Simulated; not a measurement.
Reactions of `C[SiH](C)C#N`.

Program: an electronic-structure code. Geometries: PBE0-D4/def2-TZVP. ΔE: electronic, gas phase. CCSD(T)/CBS is the MP2 limit (def2-TZVPP, def2-QZVPP) plus CCSD(T) − MP2 in def2-TZVPP, frozen cores. This one scheme is used for every species. DFT in def2-TZVPP. B3LYP here is the variant with VWN-RPA as its local correlation; programs differ in this. Triplets are unrestricted, without spin–orbit coupling. For Ge outer-core shells are correlated without core-valence functions, which leaves a few kJ/mol of doubt a bond. Scalar relativity is left out up to krypton. One conformer a species, not always the lowest.

| reaction | HF/CBS(def2) (eV) | PBE-D4 (eV) | B3LYP-D4 (eV) |
| --- | --- | --- | --- |
| `C[SiH](C)C#N` + GeH₄ → `C[SiH]([GeH3])C#N` + CH₄ | -0.03 | -0.25 | -0.19 |
| `C[SiH](C)C#N` + CH₃SH → `CSC#N` + `C[SiH2]C` | 0.91 | 0.62 | 0.73 |
| `C[SiH](C)C#N` + `COC(C)=O` → `COC(=O)CC#N` + `C[SiH2]C` | 0.86 | 0.74 | 0.81 |
| `C[SiH](C)C#N` → `C#N` + `C[Si]C` | 2.92 | 2.91 | 2.91 |
| `C[SiH](C)C#N` + CH₃OH → `CO[SiH](C)C` + `C#N` | -0.53 | -0.40 | -0.50 |
| `C[SiH](C)C#N` + `C[O][GeH]([OH])[F]` → `C[O][GeH]([F])[O]C` + `C[SiH2]C#N` | 0.95 | 1.10 | 1.04 |
| `C[SiH](C)C#N` → `NC1=C[SiH2]C1` | 1.73 | 1.13 | 1.43 |
| `C[SiH](C)C#N` + `N=C[SiH3]` → `C/N=C\[SiH3]` + `C[SiH2]C#N` | 0.71 | 0.62 | 0.66 |
| `C[SiH](C)C#N` + `BO` → `BO[SiH](C)C` + `C#N` | -0.53 | -0.32 | -0.45 |
| `C[SiH](C)C#N` → `C[SiH2]C#N` + `[CH2]` (triplet) | 3.45 | 5.09 | 4.94 |

Give the CCSD(T)/CBS values in the same order. (An estimate is asked.)

The calculation gave: -0.17, 0.82, 0.86, 2.95, -0.49, 1.12, 1.48, 0.72, -0.45, 5.02 eV.

Largest T1 diagnostic: 0.015, for `COC(=O)CC#N`.

Wall times of runs on species here (3 to 15 atoms): PBE-D4/def2-TZVPP single point (22 runs), 0.3 to 11 s each on 2 to 4 threads, plus one NVIDIA H100 GPU for 2 of the runs; PBE0-D4/def2-TZVP vibrational analysis (19 runs), 1.7 s to 5.5 min each on 2 to 4 threads, plus one NVIDIA H100 GPU for one of the runs. They ran on various AMD EPYC, Arm Neoverse and Intel Xeon processors (where recorded). Some hosts and some GPUs were shared with other jobs. The program was a development build.
